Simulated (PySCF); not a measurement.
## Structure from NMR data

Molecular formula: C4H9N3Si. Simulated spectra:

1H NMR (500 MHz, computed): δ 7.89 (s, 2H), 5.68 (sept, 1H), 0.50 (d, 6H).

13C{1H} NMR (computed): δ 140.7 (CH, 2C), -0.9 (CH3, 2C).

PySCF 2.14.0 with density-fitted response routines calculation with geometry from GFN2-xTB and NMR shieldings at PBE0/pcSseg-1/GIAO; no solvent model, non-relativistic, averaged over atoms made equivalent by symmetry, fast rotation or ring inversion, a single conformation.

Referencing at the same level of theory: 1H and 13C vs TMS.

Q: Choose the structure that fits.
A. CCn1ncc([SiH3])n1
B. C[SiH](C)n1nccn1
C. C[SiH](C)n1ccnn1

A: B. 

The formula gives 3 degrees of unsaturation (1 ring in the answer). 2 carbon signals for 4 carbons: some carbons are equivalent by symmetry or fast rotation. Carbon types of the structure: 2 × CH, 2 × CH3, leaving 1 H on heteroatoms. δC 140.7: aromatic CH next to a ring nitrogen; the adjacent pyridine-type nitrogen withdraws density from it. δC -0.9: methyl carbon bonded to Si; an electropositive neighbour leaves it electron-rich and shielded. δH 7.89: hydrogen on an aromatic CH next to a ring nitrogen; it sits in the deshielding region of the aromatic ring current. δH 5.68: hydrogen on a silicon bonded to 2 C, N. δH 0.50: hydrogen on a methyl carbon bonded to Si; an electropositive neighbour shields it, as in TMS itself.

The others: CCn1ncc([SiH3])n1 would give 4 carbon signals, not 2; C[SiH](C)n1ccnn1 would give 3 carbon signals, not 2.

Shifts are as computed. Against solution values, carbons near 30 ppm lie about +3 ppm off and those near 130 ppm about +5 ppm. Of 1211 compounds with measured shifts, 218 miss one by over three times the rms of a fit or turn the order of signals round; such compounds aren't used in these exercises. Multiplicities follow the n + 1 count of equivalent neighbours, as no J values were calculated; m marks all less simple cases, F and P coupling included.

Time and hardware: 3 timed runs behind this (PBE0/pcSseg-1 NMR shielding; inputs of 17 atoms) took 22 to 78 s of wall time each, on one thread of Arm Neoverse V1 (where recorded). Some hosts were shared with other jobs, which can slow a run.
